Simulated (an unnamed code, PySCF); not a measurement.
Reaction R1 + R2 → P1, each structure at its B3LYP-D3(BJ)/def2-SVP stationary point, reached from a drawn start (curvature not checked).
R1: FH9O3Si4 (SMILES F[Si](O[SiH3])(O[SiH3])O[SiH3]), charge 0, multiplicity 1.
P1, FH11O4Si4 (SMILES F[Si](O[SiH3])(O[SiH3])O[SiH3].O) (charge 0, multiplicity 1):
```xyz
20

F      0.447    -0.581    -2.187
Si     0.139    -0.050    -0.689
O      0.125     1.565    -0.724
Si    -0.085     2.936     0.223
O     -1.307    -0.692    -0.246
Si    -2.556    -1.556    -0.958
O      1.319    -0.656     0.281
Si     2.768    -1.484     0.109
H     -1.458     2.992     0.785
H      0.089     4.078    -0.718
H      0.960     3.025     1.273
H     -2.070    -2.899    -1.377
H     -3.619    -1.699     0.071
H     -3.081    -0.819    -2.139
H      3.360    -1.599     1.468
H      3.685    -0.732    -0.788
H      2.515    -2.840    -0.451
O     -0.440     0.719     2.140
H     -1.139     0.135     1.811
H      0.348     0.155     2.114
```
R2: H2O (SMILES O), charge 0, multiplicity 1.

P less R. No zero-point or thermal terms. One arrangement of each flexible species, with no search for the lowest. No counterpoise correction.

Cores are frozen in the correlated methods.

Programs: unnamed code (Gaussian orbitals); PySCF for the D3/D4 terms. No computed number here is a measurement.

PBE/def2-TZVPP gives -161.4 meV for the reaction energy.

Problem. Where do these levels fall relative to PBE: PBE-D3(BJ)/def2-TZVPP, r2SCAN/def2-TZVPP, B3LYP/def2-TZVPP, wB97M-V/def2-TZVPP, MP2/cc-pV(Q+d)Z, CCSD(T)/cc-pV(D+d)Z.

Solution. Each level less PBE: PBE-D3(BJ)/def2-TZVPP -96.4; r2SCAN/def2-TZVPP -71.1; B3LYP/def2-TZVPP 85.5; wB97M-V/def2-TZVPP -108.5; MP2/cc-pV(Q+d)Z -41.2; CCSD(T)/cc-pV(D+d)Z -274.6 meV. 1 of 6 lie above PBE; the widest gap is to CCSD(T)/cc-pV(D+d)Z, whose small basis, without counterpoise correction, overbinds such a complex through basis-set superposition error.

The unnamed code is a quantum-chemistry and plane-wave program.
